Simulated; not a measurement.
Pa, 91 electrons, occupied as [Rn] 5f2 6d1 7s2. Calculated with a radial shooting solver on a logarithmic mesh with Libxc functionals: scalar-relativistic Kohn-Sham, PBE, spin-polarised, spherical densities, point nucleus; open shells are filled with parallel spins first (spin-orbit coupling, left out, can overturn this in heavy ions).

Radial electron density D(r) = 4 pi r^2 rho(r):

| r (bohr) | D(r) (e/bohr) | spin D(r) |
|---|---|---|
| 0.001702 | 40.89 | -0.00000227 |
| 0.002343 | 58.50 | -0.00000465 |
| 0.003227 | 80.03 | -0.0000104 |
| 0.004444 | 103.0 | -0.0000245 |
| 0.00612 | 122.2 | -0.0000593 |
| 0.008428 | 131.0 | -0.000140 |
| 0.0117 | 125.8 | -0.000316 |
| 0.01611 | 115.9 | -0.000608 |
| 0.02219 | 122.3 | -0.000896 |
| 0.03056 | 153.9 | -0.000606 |
| 0.04208 | 178.2 | 0.00151 |
| 0.05795 | 158.8 | 0.00706 |
| 0.0798 | 141.5 | 0.0198 |
| 0.1108 | 168.5 | 0.0596 |
| 0.1526 | 146.3 | 0.165 |
| 0.2101 | 103.5 | 0.307 |
| 0.2893 | 122.1 | 0.278 |
| 0.3984 | 87.08 | 0.0322 |
| 0.5487 | 43.26 | 0.142 |
| 0.7617 | 34.27 | 0.902 |
| 1.049 | 18.80 | 1.41 |
| 1.445 | 10.39 | 1.29 |
| 1.989 | 5.746 | 0.946 |
| 2.74 | 2.263 | 0.592 |
| 3.773 | 1.039 | 0.285 |
| 5.237 | 0.4167 | 0.0759 |
| 7.212 | 0.08339 | 0.00864 |
| 9.932 | 0.006459 | 0.000331 |
| 13.68 | 0.0001458 | 0.00000870 |

D(r) has 4 maxima, at r = 0.00877, 0.0431, 0.120, 0.296 bohr, and minima at 0.0176, 0.0761, 0.212 bohr, inside which lie 1.85, 10.87, 30.04 electrons.

Run time: the calculation behind this took 0.43 s of wall time on one thread (processor not recorded).
